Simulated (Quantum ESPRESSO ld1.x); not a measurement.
ld1.x (Quantum ESPRESSO 7.5) input

```
 &input
    zed=88.0,
    iswitch=1,
    rel=2,
    dft='SLA-NOC-PBX-NOGC',
    config='[Hg] 6p4 7s1 6d2',
    rel_dist='average',
    verbosity='high',
    lsmall=.true.,
    prefix='ld1',
    max_out_wfc=37,
    file_charge='ld1.rho',
 /
```

Command: `OMP_NUM_THREADS=1 ld1.x < ld1.in > ld1.out`

Output (excerpt):

```
     Program LD1 v.7.5 starts

     --------------------------- All-electron run ----------------------------

     dirac relativistic calculation

     atomic number is 88.00
     dft =SLA-NOC-PBX-NOGC   lsd =0 sic =0 latt =0  beta=0.20 tr2=1.0E-14
     Exchange-correlation= SLA-NOC-PBX-NOGC
                           (   1   0   3   0   0   0   0)
     mesh =2137 r(mesh) = 100.55081 a.u. xmin = -8.00 dx = 0.00800
     1 Ry =  13.60569312 eV, c = 137.03599908

     n l j   nl                  e(Ry)          e(Ha)          e(eV)
     Spin orbit split results
     1 0 0.5 1S 1( 2.00)   -7646.506474719   -3823.253237359-104036.0205580
     2 0 0.5 2S 1( 2.00)   -1404.393134342    -702.196567171 -19107.7420099
     2 1 0.5 2P 1( 2.00)   -1351.948110132    -675.974055066 -18394.1911047
     2 1 1.5 2P 1( 4.00)   -1125.803094225    -562.901547112 -15317.3314169
     3 0 0.5 3S 1( 2.00)    -348.856071047    -174.428035524  -4746.4286468
     3 1 0.5 3P 1( 2.00)    -325.126099235    -162.563049617  -4423.5659325
     3 1 1.5 3P 1( 4.00)    -273.646839445    -136.823419723  -3723.1549216
     4 0 0.5 4S 1( 2.00)     -86.141099335     -43.070549668  -1172.0093628
     4 1 0.5 4P 1( 2.00)     -75.616540049     -37.808270024  -1028.8154389
     4 1 1.5 4P 1( 4.00)     -62.509752517     -31.254876258   -850.4885099
     3 2 1.5 3D 1( 4.00)    -235.588254160    -117.794127080  -3205.3414895
     3 2 2.5 3D 1( 6.00)    -224.918370850    -112.459185425  -3060.1703315
     5 0 0.5 5S 1( 2.00)     -18.515104398      -9.257552199   -251.9108286
     5 1 0.5 5P 1( 2.00)     -14.605658886      -7.302829443   -198.7201127
     5 1 1.5 5P 1( 4.00)     -11.727367432      -5.863683716   -159.5589624
     4 2 1.5 4D 1( 4.00)     -45.607605142     -22.803802571   -620.5230796
     4 2 2.5 4D 1( 6.00)     -43.174412507     -21.587206254   -587.4178073
     6 0 0.5 6S 1( 2.00)      -3.236889647      -1.618444823    -44.0401272
     5 2 1.5 5D 1( 4.00)      -6.065661146      -3.032830573    -82.5275241
     5 2 2.5 5D 1( 6.00)      -5.655709893      -2.827854947    -76.9498532
     4 3 2.5 4F 1( 6.00)     -21.048953784     -10.524476892   -286.3856057
     4 3 3.5 4F 1( 8.00)     -20.443999404     -10.221999702   -278.1547821
     6 1 0.5 6P 1( 1.33)      -2.168699334      -1.084349667    -29.5066576
     6 1 1.5 6P 1( 2.67)      -1.715993050      -0.857996525    -23.3472748
     7 0 0.5 7S 1( 1.00)      -0.615166471      -0.307583235     -8.3697662
     6 2 1.5 6D 1( 0.80)      -0.556192652      -0.278096326     -7.5673865
     6 2 2.5 6D 1( 1.20)      -0.523601371      -0.261800685     -7.1239596
     Averaged results
     1 0     1S 1( 2.00)   -7646.506474719   -3823.253237359-104036.0205580
     2 0     2S 1( 2.00)   -1404.393134342    -702.196567171 -19107.7420099
     2 1     2P 1( 6.00)   -1201.184766194    -600.592383097 -16342.9513129
     3 0     3S 1( 2.00)    -348.856071047    -174.428035524  -4746.4286468
     3 1     3P 1( 6.00)    -290.806592708    -145.403296354  -3956.6252585
     4 0     4S 1( 2.00)     -86.141099335     -43.070549668  -1172.0093628
     4 1     4P 1( 6.00)     -66.878681694     -33.439340847   -909.9308196
     3 2     3D 1(10.00)    -229.186324174    -114.593162087  -3118.2387947
     5 0     5S 1( 2.00)     -18.515104398      -9.257552199   -251.9108286
     5 1     5P 1( 6.00)     -12.686797917      -6.343398958   -172.6126792
     4 2     4D 1(10.00)     -44.147689561     -22.073844781   -600.6599163
     6 0     6S 1( 2.00)      -3.236889647      -1.618444823    -44.0401272
     5 2     5D 1(10.00)      -5.819690394      -2.909845197    -79.1809216
     4 3     4F 1(14.00)     -20.703265567     -10.351632783   -281.6822779
     6 1     6P 1( 4.00)      -1.866895145      -0.933447573    -25.4004024
     7 0     7S 1( 1.00)      -0.615166471      -0.307583235     -8.3697662
     6 2     6D 1( 2.00)      -0.536637883      -0.268318942     -7.3013304

     final scf error:  6.6E-15 reached in  30 iterations

     Etot =  -50086.898252 Ry,  -25043.449126 Ha, -681466.967106 eV

     Ekin =   60097.781559 Ry,   30048.890779 Ha,  817671.973258 eV
     Encl = -128134.573933 Ry,  -64067.286967 Ha,-1743359.691381 eV
     Eh   =   18821.613611 Ry,    9410.806805 Ha,  256081.098868 eV
     Exc  =    -871.719489 Ry,    -435.859744 Ha,  -11860.347850 eV

     normalization and overlap integrals

     s(1S/1S) =  1.000000  <r> =   0.0145  <r2> =    0.0003  r(max) =   0.0088
     LC norm =  0.88489658 + SC norm =  0.11510342 =  1.00000000
     s(2S/2S) =  1.000000  <r> =   0.0604  <r2> =    0.0044  r(max) =   0.0515
     LC norm =  0.97311722 + SC norm =  0.02688278 =  1.00000000
     s(2P/2P) =  1.000000  <r> =   0.0492  <r2> =    0.0031  r(max) =   0.0380
     LC norm =  0.97301911 + SC norm =  0.02698089 =  1.00000000
     s(2P/2P) =  1.000000  <r> =   0.0589  <r2> =    0.0042  r(max) =   0.0457
     LC norm =  0.97680677 + SC norm =  0.02319323 =  1.00000000
     s(3S/3S) =  1.000000  <r> =   0.1571  <r2> =    0.0284  r(max) =   0.1458
     LC norm =  0.99084187 + SC norm =  0.00915813 =  1.00000000
     s(3P/3P) =  1.000000  <r> =   0.1480  <r2> =    0.0256  r(max) =   0.1357
     LC norm =  0.99089576 + SC norm =  0.00910424 =  1.00000000
     s(3P/3P) =  1.000000  <r> =   0.1655  <r2> =    0.0318  r(max) =   0.1530
     LC norm =  0.99200494 + SC norm =  0.00799506 =  1.00000000
     s(4S/4S) =  1.000000  <r> =   0.3436  <r2> =    0.1334  r(max) =   0.3271
     LC norm =  0.99674294 + SC norm =  0.00325706 =  1.00000000
     s(4P/4P) =  1.000000  <r> =   0.3429  <r2> =    0.1340  r(max) =   0.3220
     LC norm =  0.99684410 + SC norm =  0.00315590 =  1.00000000
     s(4P/4P) =  1.000000  <r> =   0.3786  <r2> =    0.1629  r(max) =   0.3572
     LC norm =  0.99727195 + SC norm =  0.00272805 =  1.00000000
     s(3D/3D) =  1.000000  <r> =   0.1431  <r2> =    0.0240  r(max) =   0.1184
     LC norm =  0.99211394 + SC norm =  0.00788606 =  1.00000000
     s(3D/3D) =  1.000000  <r> =   0.1484  <r2> =    0.0257  r(max) =   0.1223
     LC norm =  0.99239902 + SC norm =  0.00760098 =  1.00000000
     s(5S/5S) =  1.000000  <r> =   0.7321  <r2> =    0.5994  r(max) =   0.6884
     LC norm =  0.99901527 + SC norm =  0.00098473 =  1.00000000
     s(5P/5P) =  1.000000  <r> =   0.7679  <r2> =    0.6625  r(max) =   0.7165
     LC norm =  0.99910642 + SC norm =  0.00089358 =  1.00000000
     s(5P/5P) =  1.000000  <r> =   0.8490  <r2> =    0.8095  r(max) =   0.7887
     LC norm =  0.99924657 + SC norm =  0.00075343 =  1.00000000
     s(4D/4D) =  1.000000  <r> =   0.3779  <r2> =    0.1647  r(max) =   0.3460
     LC norm =  0.99747830 + SC norm =  0.00252170 =  1.00000000
     s(4D/4D) =  1.000000  <r> =   0.3889  <r2> =    0.1742  r(max) =   0.3544
     LC norm =  0.99758457 + SC norm =  0.00241543 =  1.00000000
     s(6S/6S) =  1.000000  <r> =   1.6495  <r2> =    3.0387  r(max) =   1.5078
     LC norm =  0.99977296 + SC norm =  0.00022704 =  1.00000000
     s(5D/5D) =  1.000000  <r> =   0.9766  <r2> =    1.0857  r(max) =   0.8682
     LC norm =  0.99943109 + SC norm =  0.00056891 =  1.00000000
     s(5D/5D) =  1.000000  <r> =   1.0070  <r2> =    1.1546  r(max) =   0.8893
     LC norm =  0.99946142 + SC norm =  0.00053858 =  1.00000000
     s(4F/4F) =  1.000000  <r> =   0.3850  <r2> =    0.1749  r(max) =   0.3069
     LC norm =  0.99793121 + SC norm =  0.00206879 =  1.00000000
     s(4F/4F) =  1.000000  <r> =   0.3907  <r2> =    0.1799  r(max) =   0.3093
     LC norm =  0.99797452 + SC norm =  0.00202548 =  1.00000000
     s(6P/6P) =  1.000000  <r> =   1.8617  <r2> =    3.8934  r(max) =   1.6597
     LC norm =  0.99982232 + SC norm =  0.00017768 =  1.00000000
     s(6P/6P) =  1.000000  <r> =   2.0912  <r2> =    4.9157  r(max) =   1.8564
     LC norm =  0.99985821 + SC norm =  0.00014179 =  1.00000000
     s(7S/7S) =  1.000000  <r> =   4.0855  <r2> =   18.6904  r(max) =   3.6352
     LC norm =  0.99996077 + SC norm =  0.00003923 =  1.00000000
     s(6D/6D) =  1.000000  <r> =   3.1704  <r2> =   11.6210  r(max) =   2.5771
     LC norm =  0.99993892 + SC norm =  0.00006108 =  1.00000000
     s(6D/6D) =  1.000000  <r> =   3.3001  <r2> =   12.5961  r(max) =   2.6823
     LC norm =  0.99994362 + SC norm =  0.00005638 =  1.00000000

     LC charge = 86.33320136 + SC charge =  0.66679864 = 87.00000000

     ------------------------ End of All-electron run ------------------------
```

Run on one thread of a shared host, so times are rough (Intel(R) Xeon(R) Processor @ 2.60GHz): 0.77 s of CPU time, 0.8 s wall, 30 iterations on 2137 mesh points.
